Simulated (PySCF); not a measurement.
Geometry:
| atom | x (Å) | y (Å) | z (Å) |
| --- | --- | --- | --- |
| Cu1 | 0.027 | -0.010 | 0.001 |
| C2 | 0.027 | -0.013 | 1.890 |
| N3 | 0.019 | -0.013 | 3.047 |
| C4 | 0.004 | -0.012 | 4.458 |
| H5 | -1.036 | -0.031 | 4.810 |
| H6 | 0.502 | 0.896 | 4.826 |
| H7 | 0.536 | -0.900 | 4.828 |
| C8 | 0.014 | -0.005 | -1.887 |
| N9 | 0.001 | -0.001 | -3.044 |
| C10 | -0.013 | 0.008 | -4.455 |
| H11 | -0.635 | -0.823 | -4.817 |
| H12 | 1.013 | -0.109 | -4.829 |
| H13 | -0.429 | 0.962 | -4.808 |

Total charge +1.

Geometry: PBE0-D3(BJ)/def2-SVP; GIAO absolute shieldings from PySCF, gas phase, non-relativistic, averaged over equivalent atoms.

At PBE0/pcSseg-1 (pcSseg-2 on Cu) (205 basis functions, 39 s wall time on 1 thread of an Arm Neoverse V1, shared host):
```json
{"atoms": "Cu1", "σ (ppm)": "1317.5"}
{"atoms": "C2/C8", "σ (ppm)": "45.3"}
{"atoms": "C4/C10", "σ (ppm)": "156.7"}
{"atoms": "N3/N9", "σ (ppm)": "76.8"}
{"atoms": "H5/H6/H7/H11/H12/H13", "σ (ppm)": "27.61"}
```

Question: Estimate the result of repeating the calculation with B3LYP/pcSseg-1 (pcSseg-2 on Cu).

Answer: 
```json
{"atoms": "Cu1", "σ at B3LYP/pcSseg-1 (pcSseg-2 on Cu)": "1281.9", "change": "-35.6"}
{"atoms": "C2/C8", "σ at B3LYP/pcSseg-1 (pcSseg-2 on Cu)": "41.4", "change": "-3.9"}
{"atoms": "C4/C10", "σ at B3LYP/pcSseg-1 (pcSseg-2 on Cu)": "151.7", "change": "-5.0"}
{"atoms": "N3/N9", "σ at B3LYP/pcSseg-1 (pcSseg-2 on Cu)": "73.3", "change": "-3.5"}
{"atoms": "H5/H6/H7/H11/H12/H13", "σ at B3LYP/pcSseg-1 (pcSseg-2 on Cu)": "27.73", "change": "+0.12"}
```

The largest change is at Cu1 (Cu bonded to 2 C). Cost: 205 basis functions, 27 s wall time on 1 thread of an Arm Neoverse V1, shared host.
